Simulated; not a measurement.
`[GeH3]/[CH]=[N]/[InH2]` → `C=[N][InH2]` + `[GeH2]`  (germylene formation by 1,1-elimination)

Computed with an electronic-structure code on PBE0-D4/def2-TZVP structures; ΔE is electronic, products minus reactants. CCSD(T)/CBS adds triple-zeta CCSD(T) − MP2 to the extrapolated MP2 energy (def2 sets, frozen cores). DFT in def2-TZVPP. HSE06 is defined as in plane-wave codes. Elements past krypton have def2 core potentials. For Ge, In outer-core shells are correlated without core-valence functions, which leaves a few kJ/mol of doubt a bond. Scalar relativity is left out up to krypton.

CCSD(T)/CBS gives +153.8 kJ/mol.

Question: Another level gave +146.7 kJ/mol. Which?
A. revPBE-D4/def2-TZVPP
B. HSE06-D4/def2-TZVPP
C. ωB97M-V/def2-TZVPP
D. LC-ωPBE/def2-TZVPP

Answer: A. revPBE-D4 146.7, HSE06-D4 159.6, ωB97M-V 142.3, LC-ωPBE 164.6 kJ/mol.

Largest T1 diagnostic among the species: 0.015.

At CCSD(T), def2-SVP lies −9.4 kJ/mol from the extrapolated value and def2-TZVPP +4.0 kJ/mol. The D4 term adds +12.1 kJ/mol with B3LYP and +6.6 kJ/mol with PBE0; it sums over pairs of atoms, weighted by their polarisabilities, and B3LYP, whose exchange is more repulsive, gets the larger term.

CCSD(T)/CBS has its own doubt, a few kJ/mol and more with outer-core shells, so smaller differences from it don't rank the levels.

B3LYP here is the variant with VWN-RPA as its local correlation; programs differ in this.

Wall times of runs on species here (3 to 10 atoms): revPBE-D4/def2-TZVPP single point (3 runs), 0.45 to 1.6 s each; LC-wPBE/def2-TZVPP single point (2 runs), 1.1 to 2.1 s each; wB97M-V/def2-TZVPP single point (3 runs), 2 to 7.5 s each; PBE0-D4/def2-TZVP vibrational analysis (3 runs), 3 to 64 s each. They ran on 2 to 4 threads of AMD EPYC 7B13 or AMD EPYC 9R45 (where recorded). Some hosts were shared with other jobs. The program was a development build.
